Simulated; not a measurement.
Cost and result for the atomization energy of C2H3AlFNO (`[CH3][Al]([F])[N]=C=O`) (9 atoms, 8 bonds).

```xyz
9

C     0.119    0.018   -1.705
Al    0.413    0.631    0.097
F     1.291    1.984    0.421
N    -0.238   -0.217    1.498
C    -0.662   -0.761    2.474
O    -1.080   -1.298    3.421
H     0.516   -0.993   -1.838
H    -0.951   -0.033   -1.926
H     0.591    0.669   -2.442
```

The species carries charge 0 and has multiplicity 1. The structure was optimised at the PBE0-D4/def2-TZVP level. It is one conformer, not always the lowest. Program: an electronic-structure code. All runs use 4 threads of an INTEL XEON PLATINUM 8581C on a shared host. Times are those of one run each, without the atoms' runs, and a repeat can differ threefold. Electronic energies, without spin–orbit coupling; frozen cores. CCSD(T)/CBS adds CCSD(T) − MP2 in def2-TZVPP to the MP2 limit, and its time is that of the two runs behind it. T1 = 0.015. B3LYP takes the VWN-RPA correlation (the form of Gaussian; ORCA's B3LYP/G). HSE06 is the plane-wave form, built on full-range PBE exchange.

CCSD(T)/CBS is a level of theory with its own doubt, some kJ/mol a heavy atom from the limit and from the frozen cores, so smaller differences don't rank the functionals.

```csv
level,functions,wall time,atomization (kJ/mol),difference from CCSD(T)/CBS,per bond
revPBE-D4/def2-TZVPP,239,0.9 s,3986.1,18.5,2.3
PBE0-D4/def2-TZVPP,239,1.5 s,3980.7,13.1,1.6
HSE06-D4/def2-TZVPP,239,1.6 s,3984.2,16.6,2.1
r2SCAN-D4/def2-TZVPP (with forces),239,1.9 s,4002.1,34.5,4.3
B3LYP-D4/def2-TZVPP (with forces),239,2.2 s,3976.6,9.0,1.1
CCSD(T)/def2-SVP,103,2.5 s,3750.4,-217.2,-27.1
B2PLYP/def2-TZVPP,239,2.8 s,3953.7,-13.9,-1.7
PBE-QIDH/def2-TZVPP,239,2.8 s,3944.1,-23.5,-2.9
ωB97X-V/def2-TZVPP,239,3.4 s,3982.1,14.5,1.8
ωB97M-V/def2-TZVPP (with forces),239,4.9 s,3986.3,18.7,2.3
MP2/def2-QZVPP,445,16 s,4074.8,107.2,13.4
CCSD(T)/def2-TZVPP,239,55 s,3850.6,-117.0,-14.6
CCSD(T)/CBS(def2),–,70 s,3967.6,0.0,0.0
```

From PBE to PBE0 (25 % exact exchange), in def2-TZVPP and without D4, the atomization energy moves by −128.0 kJ/mol: exact exchange takes away binding that semilocal exchange gives to molecules. Leaving LDA and LC-ωPBE aside and taking each functional with its dispersion term where it has one, the values, not all of them listed here, spread over 311.5 kJ/mol, from BHLYP-D4 to PBE-D4. LDA lies +508.4 kJ/mol from PBE without D4, its usual overbinding. The D4 term adds +25.7 kJ/mol with B3LYP and +13.6 kJ/mol with PBE0; it sums over pairs of atoms, weighted by their polarisabilities, and B3LYP, whose exchange is more repulsive, gets the larger term.

Hardware for the timed runs behind this: 2 to 4 threads of Intel Xeon Platinum 8581C (where recorded). Some machines were shared, and the program was a development build.
